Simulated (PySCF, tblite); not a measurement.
Isomers of C6H15OP, one GFN2-xTB conformer each. Single-point energies are computed at PBE0/pcSseg-1 (PySCF, gas phase, no added dispersion term), electronic only.

Question: Rank them by PBE0/pcSseg-1 energy, lowest first (kJ/mol).
A. `[CH3:1][CH2:2][P@H:3](=[O:4])[CH2:5][CH:6]([CH3:7])[CH3:8]` with C1–C2–P3–O4 -178°, C2–P3–C5–C6 169°, P3–C5–C6–C7 62°
B. `[CH3:1][CH2:2][CH2:3][PH:4](=[O:5])[CH2:6][CH2:7][CH3:8]` with C1–C2–C3–P4 62°, C2–C3–P4–O5 171°, C3–P4–C6–C7 166°, P4–C6–C7–C8 65°
C. `[CH3:1][CH2:2][P@@H:3](=[O:4])[C:5]([CH3:6])([CH3:7])[CH3:8]` with C1–C2–P3–O4 56°
D. `[CH3:1][CH2:2][CH2:3][CH2:4][P@H:5](=[O:6])[CH2:7][CH3:8]` with C1–C2–C3–C4 -179°, C2–C3–C4–P5 -62°, C3–C4–P5–O6 -43°, C4–P5–C7–C8 -176°
E. `[CH3:1][CH2:2][CH2:3][P:4]([CH2:5][CH3:6])[CH2:7][OH:8]` with C1–C2–C3–P4 -176°, C2–C3–P4–C5 -84°, C3–P4–C5–C6 -176°, C3–P4–C7–O8 -69°, P4–C7–O8–H -60°
F. `[CH3:1][CH2:2][C@@H:3]([CH3:4])[P@H:5](=[O:6])[CH2:7][CH3:8]` with C1–C2–C3–C4 -179°, C2–C3–P5–O6 -47°, C3–P5–C7–C8 -172°

Answer: C (0.0), A (2.4), D (5.6), F (9.7), B (12.8), E (88.9).

As drawn, the lowest has a P=O bond, which the highest lacks; the highest has an O–H bond, which the lowest lacks. Neighbours about 10 kJ/mol apart or less (CC[P@@H](=O)C(C)(C)C and CC[P@H](=O)CC(C)C; CC[P@H](=O)CC(C)C and CCCC[P@H](=O)CC; CCCC[P@H](=O)CC and CC[C@@H](C)[P@H](=O)CC; CC[C@@H](C)[P@H](=O)CC and CCC[PH](=O)CCC) can change places with a better method, another conformer or zero-point energy. GFN2-xTB itself gives, in the same order: 0.0, 5.8, 14.1, 10.3, 13.9, 207.9. Both levels put the same isomer lowest; measured from each level's own lowest isomer, the values differ by up to 119.0 kJ/mol (CCCP(CC)CO: 207.9 against 88.9).

Q: Which frontier levels, dipoles and rotational constants go with these structures?

A: 
```json
{"SMILES": "CC[P@@H](=O)C(C)(C)C", "HOMO (eV, PBE0/pcSseg-1)": "-7.42", "LUMO (eV)": "1.08", "dipole (D)": "3.80", "A, B, C (MHz)": "2635, 1172, 1026"}
{"SMILES": "CC[P@H](=O)CC(C)C", "HOMO (eV, PBE0/pcSseg-1)": "-7.47", "LUMO (eV)": "1.08", "dipole (D)": "3.87", "A, B, C (MHz)": "2662, 952.2, 816.5"}
{"SMILES": "CCCC[P@H](=O)CC", "HOMO (eV, PBE0/pcSseg-1)": "-7.57", "LUMO (eV)": "1.15", "dipole (D)": "3.66", "A, B, C (MHz)": "4149, 743.8, 701.9"}
{"SMILES": "CC[C@@H](C)[P@H](=O)CC", "HOMO (eV, PBE0/pcSseg-1)": "-7.50", "LUMO (eV)": "1.09", "dipole (D)": "3.67", "A, B, C (MHz)": "2679, 1080, 920.9"}
{"SMILES": "CCC[PH](=O)CCC", "HOMO (eV, PBE0/pcSseg-1)": "-7.44", "LUMO (eV)": "0.98", "dipole (D)": "4.07", "A, B, C (MHz)": "2523, 995.9, 843.9"}
{"SMILES": "CCCP(CC)CO", "HOMO (eV, PBE0/pcSseg-1)": "-6.62", "LUMO (eV)": "0.78", "dipole (D)": "1.28", "A, B, C (MHz)": "1849, 1028, 716.1"}
```

Q: What happens when harmonic zero-point energies from GFN2-xTB frequencies are added?

A: 
| SMILES | ZPE (kJ/mol) | electronic (kJ/mol) | with ZPE (kJ/mol) |
| --- | --- | --- | --- |
| CC[P@@H](=O)C(C)(C)C | 521.3 | 0.0 | 0.0 |
| CC[P@H](=O)CC(C)C | 523.3 | 2.4 | 4.4 |
| CCCC[P@H](=O)CC | 524.1 | 5.6 | 8.3 |
| CC[C@@H](C)[P@H](=O)CC | 523.9 | 9.7 | 12.3 |
| CCC[PH](=O)CCC | 525.0 | 12.8 | 16.5 |
| CCCP(CC)CO | 523.9 | 88.9 | 91.5 |

The zero-point energies span 3.7 kJ/mol. The order is unchanged.

Wall time of the runs with 23 atoms in the input, where recorded: PBE0/pcSseg-1 NMR shielding in PySCF (6 runs), 38 s to 2.6 min each. They ran on one thread of AMD EPYC 9R45 or Arm Neoverse V2 (where recorded). Some hosts were shared with other jobs, which can slow a run.
